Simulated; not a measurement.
Reactions of `B[SiH2]CC`.

Program: an electronic-structure code. Geometries: PBE0-D4/def2-TZVP. ΔE: electronic, gas phase. CBS: MP2 limit from def2 TZ/QZ plus the TZ coupled-cluster correction, frozen cores. This one scheme is used for every species. One conformer a species, not always the lowest.

Q: Order these by ΔE at CCSD(T)/CBS, lowest first. (An estimate is asked.)
A. `B[SiH2]CC` → `CB(C)[SiH3]`
B. `B[SiH2]CC` + `CS[SiH3]` → `B[SiH2]CS[SiH3]` + `CC`
C. `B[SiH2]CC` + `C=N` → `B[SiH2]N=C` + `CC`
D. `B[SiH2]CC` + `OB[SiH3]` → `BOB[SiH3]` + `CC[SiH3]`
E. `B[SiH2]CC` + `CCO` → `B[SiH2]OCC` + `CC`
F. `B[SiH2]CC` + `OCO[SiH3]` → `BOCO[SiH3]` + `CC[SiH3]`

A: F (-41.4 kcal/mol), D (-31.8 kcal/mol), E (-23.2 kcal/mol), A (-17.8 kcal/mol), C (-10.6 kcal/mol), B (-0.9 kcal/mol).

Largest T1 diagnostic: 0.014, for `OB[SiH3]`.

Wall times of runs on species here: PBE0-D4/def2-TZVP vibrational analysis (14 runs), 11 s to 3.8 min each. They ran on 2 to 4 threads of various AMD EPYC and Arm Neoverse processors (where recorded). Some shared hosts; development build.
